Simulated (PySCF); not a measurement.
Isomers of C7H12BN side by side.

PySCF, PBE0/def2-SVPD, density fitting, gas phase; each molecule at its own PBE0-D3(BJ)/def2-SVP geometry, one conformer. Singlet excitations by full TDDFT with frozen cores and triplets by Tamm–Dancoff TDDFT. 

Torsions of the conformers computed, which needn't be the lowest (atom-mapped SMILES):
- `[CH3:1][C:2]#[C:3][B@@H-:4]([CH2:5][CH3:6])[N+:7]#[C:8][CH3:9]`: C3–B4–C5–C6 180°
- `[BH2:1][c:2]1[cH:3][cH:4][cH:5][n:6]1[CH:7]([CH3:8])[CH3:9]`: C5–N6–C7–C8 62°
- `[CH3:1][CH:2]([CH3:3])[N:4]1[BH:5][CH:6]=[CH:7][CH:8]=[CH:9]1`: C1–C2–N4–B5 118°
- `[CH3:1][NH2+:2][BH2-:3][c:4]1[cH:5][cH:6][cH:7][cH:8][cH:9]1`: C1–N2–B3–C4 -65°, N2–B3–C4–C5 105°
- `[CH3:1][B:2]([CH3:3])[C:4]([C:5]#[N:6])=[C:7]([CH3:8])[CH3:9]`: C1–B2–C4–C5 142°
- `[CH3:1][C:2]#[C:3][BH2-:4][N+:5]#[C:6][CH2:7][CH2:8][CH3:9]`: C6–C7–C8–C9 180°

The conformers of `C[C@@H]1CCCCB1C#N`, `CC1CCB(C#N)CC1` and `C#CB(N)C1CCCC1` aren't listed.

Reference: `C[C@@H]1CCCCB1C#N`, with HOMO energy -8.28 eV, LUMO energy -2.13 eV, lowest singlet excitation 4.57 eV, lowest triplet excitation 4.17 eV and mean polarisability 97.3 au.

Changes against it:

```json
{"molecule": "C[NH2+][BH2-]c1ccccc1", "Δ electronic energy (kcal/mol)": "-2.8", "Δ HOMO energy (eV)": "+1.65", "Δ LUMO energy (eV)": "+1.96", "Δ lowest singlet excitation (eV)": "+0.73", "Δ lowest triplet excitation (eV)": "-0.17", "Δ mean polarisability (au)": "+10.4"}
{"molecule": "CC1CCB(C#N)CC1", "Δ electronic energy (kcal/mol)": "-2.0", "Δ HOMO energy (eV)": "-0.11", "Δ LUMO energy (eV)": "+0.02", "Δ lowest singlet excitation (eV)": "+0.13", "Δ lowest triplet excitation (eV)": "+0.14", "Δ mean polarisability (au)": "+0.8"}
{"molecule": "CB(C)C(C#N)=C(C)C", "Δ electronic energy (kcal/mol)": "+15.5", "Δ HOMO energy (eV)": "+0.81", "Δ LUMO energy (eV)": "+0.33", "Δ lowest singlet excitation (eV)": "+0.38", "Δ lowest triplet excitation (eV)": "-0.93", "Δ mean polarisability (au)": "+9.0"}
{"molecule": "CC#C[BH2-][N+]#CCCC", "Δ electronic energy (kcal/mol)": "+53.6", "Δ HOMO energy (eV)": "+2.20", "Δ LUMO energy (eV)": "+1.53", "Δ lowest singlet excitation (eV)": "-0.13", "Δ lowest triplet excitation (eV)": "+0.16", "Δ mean polarisability (au)": "+17.0"}
{"molecule": "C#CB(N)C1CCCC1", "Δ electronic energy (kcal/mol)": "+2.3", "Δ HOMO energy (eV)": "+0.53", "Δ LUMO energy (eV)": "+1.63", "Δ lowest singlet excitation (eV)": "+0.80", "Δ lowest triplet excitation (eV)": "+0.37", "Δ mean polarisability (au)": "+4.5"}
```

Rows whose labels were lost:

```json
{"row": "P", "Δ electronic energy (kcal/mol)": "+10.3", "Δ HOMO energy (eV)": "+1.60", "Δ LUMO energy (eV)": "+0.69", "Δ lowest singlet excitation (eV)": "+0.12", "Δ lowest triplet excitation (eV)": "-1.10", "Δ mean polarisability (au)": "+10.9"}
{"row": "Q", "Δ electronic energy (kcal/mol)": "+49.5", "Δ HOMO energy (eV)": "+2.14", "Δ LUMO energy (eV)": "+1.50", "Δ lowest singlet excitation (eV)": "-0.12", "Δ lowest triplet excitation (eV)": "+0.18", "Δ mean polarisability (au)": "+16.7"}
{"row": "R", "Δ electronic energy (kcal/mol)": "-20.8", "Δ HOMO energy (eV)": "+1.87", "Δ LUMO energy (eV)": "+1.42", "Δ lowest singlet excitation (eV)": "+0.41", "Δ lowest triplet excitation (eV)": "-0.79", "Δ mean polarisability (au)": "+8.4"}
```

**Question.** Which row belongs to which of `CC#C[B@@H-](CC)[N+]#CC`, `Bc1cccn1C(C)C` and `CC(C)N1BC=CC=C1`?

**Answer.** P = `Bc1cccn1C(C)C`, Q = `CC#C[B@@H-](CC)[N+]#CC` and R = `CC(C)N1BC=CC=C1`. P and Q are told apart most clearly by the electronic energy (+10.3 against +49.5 kcal/mol); P and R are told apart most clearly by the electronic energy (+10.3 against -20.8 kcal/mol); Q and R are told apart most clearly by the electronic energy (+49.5 against -20.8 kcal/mol); Q comes close to the labelled row of `CC#C[BH2-][N+]#CCCC` in every column.

**Question.** Which row has the smallest HOMO–LUMO gap and which the largest, and does the HOMO or the LUMO shift more there?

**Answer.** Smallest, counted from the reference: P, -0.91 eV (HOMO +1.60, LUMO +0.69), the larger shift being that of the HOMO. Largest: `C#CB(N)C1CCCC1`, +1.10 eV (HOMO +0.53, LUMO +1.63), the larger shift being that of the LUMO.

**Question.** Fit a straight line for the change of the HOMO energy against that of the mean polarisability over the labelled rows, and test it on P, Q and R.

**Answer.** Over the 5 labelled rows the slope is 0.144 eV/au, the intercept -0.18 eV, r = 0.97 and the standard error 0.27 eV. P: predicted +1.38, computed +1.60 eV; Q: predicted +2.22, computed +2.14 eV; R: predicted +1.02, computed +1.87 eV. The mean miss is 0.38 eV, against 0.85 eV for guessing the labelled rows' mean: the line carries over to these rows.

Timing: 9 timed runs behind this (TDDFT PBE0/def2-SVPD; inputs of 21 atoms) took 3.1 to 18 min of wall time each (median 6.4 min), on one thread of various Arm Neoverse and Intel Xeon processors. The hosts were shared, so the times are rough.
